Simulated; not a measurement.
The structure below was handed to an optimiser as a first guess. Al2(mu-H)2F4 (intended: bonds 1 Al–Al, 4 Al–F, 4 Al–H), every atom displaced at random, sigma 0.10 A.

```xyz
8

Al     1.2686     0.1205     0.1516
Al    -1.4107    -0.0161    -0.1612
H      0.0729     1.2808    -0.0244
F      2.0371     0.0438     1.5515
F      1.7687    -0.0060    -1.4128
H      0.2017    -1.2245    -0.0954
F     -1.9831    -0.2579     1.4150
F     -1.9551     0.0594    -1.4242
```
Charge 0, spin multiplicity 1.

Task: Describe the outcome of relaxing it with PBE0/def2-TZVP, restricted as run.

Result: After 6 energy evaluations the energy has fallen by 2.44 eV and the intended bonds are there. Against the start: the two stretched bridge bonds have shortened, Al2–H3 (1.98 → 1.73 Å), Al2–H6 (2.02 → 1.73 Å). The end point (D2h): minimum.

Final geometry:
```xyz
8

Al     1.2669     0.0479     0.0170
Al    -1.2669    -0.0480    -0.0166
H     -0.0450     1.1747     0.0515
F      2.0171     0.0139     1.4675
F      2.0472     0.1398    -1.4151
H      0.0451    -1.1750    -0.0491
F     -2.0503    -0.1384     1.4137
F     -2.0139    -0.0150    -1.4688
```

Bonds are judged by distance (1.2 times the sum of covalent radii, 1.32 for bridging hydrogen, 1.5 where pieces are held stiffly; atoms across a flat four-ring of two O, N, S or halogen bridges, and doubly bridged s-block atoms, are not joined).
